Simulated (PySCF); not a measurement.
ZrCp2Cl2, C10H10Cl2Zr (singlet state).
Bonds: Zr1–C2, Zr1–C3, Zr1–C4, Zr1–C5, Zr1–C6, Zr1–C12, Zr1–C13, Zr1–C14, Zr1–C15, Zr1–C16, Zr1–Cl22, Zr1–Cl23, C2–C3, C2–C6, C3–C4, C4–C5, C5–C6, C12–C13, C12–C16, C13–C14, C14–C15, C15–C16. Hydrogens: H7 on C2; H8 on C3; H9 on C4; H10 on C5; H11 on C6; H17 on C12; H18 on C13; H19 on C14; H20 on C15; H21 on C16.

Computed by this run: PBE0-D3(BJ)/def2-SVP geometry optimisation, gas phase, def2 core potentials past Kr (PySCF 2.14.0); density fitting, grid level 1; the optimiser is geomeTRIC in internal coordinates, started from a GFN2-xTB structure with every atom displaced at random (about 0.03 Å).

Step 2: E = -36829.4054 eV
```
atom  x, y, z in Å  |  force x, y, z in eV/Å
Zr1     0.7321   -0.0729    0.0190   -0.199   0.397  -0.423
C2     -1.3711    0.2132    1.4389   -0.150  -0.066  -0.037
C3     -0.4475    1.1890    1.8544    0.223   0.207   0.046
C4      0.6682    0.5316    2.4252   -0.034   0.006   0.772
C5      0.4301   -0.8537    2.3777    0.061   0.021   0.176
C6     -0.8130   -1.0617    1.7231    0.049   0.065   0.190
H7     -2.3577    0.4061    1.0082    0.221  -0.068  -0.050
H8     -0.5189    2.2740    1.8077   -0.236   0.022  -0.206
H9      1.4834    1.0455    2.9382    0.114  -0.176  -0.299
H10     1.0834   -1.6156    2.7950    0.044  -0.113  -0.154
H11    -1.2882   -2.0293    1.5718   -0.009  -0.020  -0.145
C12    -1.1760   -0.6013   -1.5281    0.012   0.049  -0.251
C13    -0.0274   -1.1684   -2.1205    0.291   0.099   0.105
C14     0.8462   -0.1115   -2.4939   -0.259  -0.015  -0.138
C15     0.2031    1.1128   -2.1934   -0.214  -0.121   0.158
C16    -1.0293    0.8172   -1.5679   -0.116  -0.322  -0.259
H17    -2.0710   -1.1352   -1.2069    0.134  -0.028   0.138
H18     0.2095   -2.2259   -2.2246   -0.099  -0.039   0.010
H19     1.8205   -0.2346   -2.9570    0.130   0.027   0.017
H20     0.5620    2.1200   -2.3853    0.228  -0.005   0.027
H21    -1.8162    1.5220   -1.3012    0.188   0.113   0.178
Cl22    2.3638    1.7172    0.0139   -0.132  -0.049   0.057
Cl23    2.3713   -1.8489   -0.0160   -0.248   0.017   0.087
```

Step 3: E = -36829.5113 eV
```
atom  x, y, z in Å  |  force x, y, z in eV/Å
Zr1     0.7117   -0.0621    0.0144   -0.149   0.224  -0.149
C2     -1.3704    0.2136    1.4252    0.205  -0.135   0.073
C3     -0.4478    1.1991    1.8493   -0.210  -0.028  -0.084
C4      0.6482    0.5398    2.4567    0.253   0.122   0.299
C5      0.4283   -0.8451    2.3921   -0.228  -0.168  -0.082
C6     -0.8132   -1.0602    1.7248    0.125   0.216   0.091
H7     -2.3319    0.3912    0.9426    0.080   0.008   0.041
H8     -0.5463    2.2788    1.7394   -0.056  -0.019  -0.013
H9      1.5132    1.0383    2.8958   -0.010  -0.081  -0.106
H10     1.1031   -1.6211    2.7468    0.007  -0.002  -0.001
H11    -1.2696   -2.0286    1.5237   -0.003  -0.014  -0.026
C12    -1.1801   -0.6003   -1.5247    0.216  -0.385  -0.159
C13    -0.0235   -1.1708   -2.1163   -0.151   0.134   0.107
C14     0.8305   -0.1117   -2.5077   -0.007   0.139   0.019
C15     0.1944    1.1142   -2.1815    0.119  -0.319  -0.035
C16    -1.0335    0.8081   -1.5566   -0.105   0.258  -0.126
H17    -2.0450   -1.1451   -1.1495    0.031  -0.026   0.037
H18     0.2081   -2.2303   -2.2083   -0.072  -0.022  -0.026
H19     1.8171   -0.2273   -2.9540    0.006   0.033   0.013
H20     0.6035    2.1090   -2.3401    0.013   0.011   0.003
H21    -1.7736    1.5328   -1.2187    0.054   0.011   0.044
Cl22    2.3182    1.7358    0.0190    0.019   0.033   0.048
Cl23    2.3160   -1.8683    0.0058   -0.136   0.009   0.030
```

**Question.** Estimate the geometry and energy of step 4. (The exact step hangs on the optimiser's Hessian estimate; all steps are aligned on step 3, rigid shifts and turns removed.)

**Answer.** E = -36829.5283 eV, largest force 0.304 eV/Å
```
atom  x, y, z in Å  |  force x, y, z in eV/Å
Zr1     0.7048   -0.0571    0.0126   -0.172   0.242  -0.064
C2     -1.3659    0.2119    1.4314    0.107  -0.050   0.002
C3     -0.4493    1.2002    1.8561   -0.119  -0.008  -0.042
C4      0.6477    0.5439    2.4710    0.136   0.056   0.056
C5      0.4259   -0.8413    2.3996   -0.058  -0.171  -0.043
C6     -0.8106   -1.0577    1.7310    0.082   0.055   0.036
H7     -2.3225    0.3864    0.9429   -0.005   0.032   0.021
H8     -0.5590    2.2771    1.7343   -0.017   0.007   0.023
H9      1.5262    1.0351    2.8863   -0.002  -0.025  -0.024
H10     1.1050   -1.6199    2.7402    0.008   0.007   0.033
H11    -1.2626   -2.0266    1.5188    0.004   0.003   0.008
C12    -1.1805   -0.6046   -1.5335    0.136  -0.157  -0.061
C13    -0.0244   -1.1699   -2.1225   -0.103   0.011   0.059
C14     0.8288   -0.1113   -2.5141    0.080   0.042   0.047
C15     0.1945    1.1104   -2.1851    0.098  -0.146  -0.043
C16    -1.0371    0.8086   -1.5655   -0.038   0.112  -0.039
H17    -2.0361   -1.1553   -1.1460    0.000  -0.012   0.008
H18     0.2013   -2.2307   -2.2167   -0.046  -0.009  -0.024
H19     1.8189   -0.2233   -2.9538   -0.007   0.019  -0.002
H20     0.6155    2.1016   -2.3370   -0.030   0.023  -0.001
H21    -1.7637    1.5392   -1.2121    0.006  -0.012   0.014
Cl22    2.3087    1.7452    0.0264    0.013   0.009   0.027
Cl23    2.2915   -1.8723    0.0140   -0.072  -0.026   0.010
```

The energy changes by -0.0170 eV. The first-order estimate −F·Δx gives -0.0239 eV and the mean of the old and new forces, exact on a quadratic surface, -0.0158 eV. The step makes an angle of 66° with the force vector and moves no atom by more than 0.026 Å.

The cost below is that of the whole optimisation. The run took 9.4 min wall, 13 min CPU on Arm Neoverse V2, 2 threads, on a shared host, and the process peaked at 1.7 GiB of memory.
